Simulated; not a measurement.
An input meant for B₃C (charge 0, doublet; scaled by 1.12).

```yaml
crystal:
  periodic: [false, false, false]
  atoms:
    - {symbol: B, position_ang: [0.490597, -0.889686, -0.057782]}
    - {symbol: B, position_ang: [-0.627404, 0.799518, 0.050151]}
    - {symbol: B, position_ang: [1.222483, 0.804945, 0.068200]}
    - {symbol: C, position_ang: [-1.085664, -0.714776, -0.060569]}
basis:
  gaussian: {orbitals: x2c-TZVPPall}
magnetization: {spin_polarized: true, initial_magnetization: 2}
hamiltonian: {xc: {name: revPBE0}, dispersion: d3bjatm}
scf: {omitted_lower_state_checks: [starts]}
```

```sh
$ dft run in.yaml --threads 4 --pin off --events-out ev --progress --plain --max-ram 3916MiB
```

Shortened log:

```
Error: a molecule whose nuclei and cores have a total charge of 21 cannot have a net charge of 0 together with 2 unpaired electrons
```

In this input the number of unpaired electrons doesn't fit the electron count. The input was rejected before any iteration.

Run time: the calculation behind this (4 atoms in its input) lasted 0.05 s of wall time on 4 threads of Arm Neoverse V2. The host was shared, and the program was a development build.
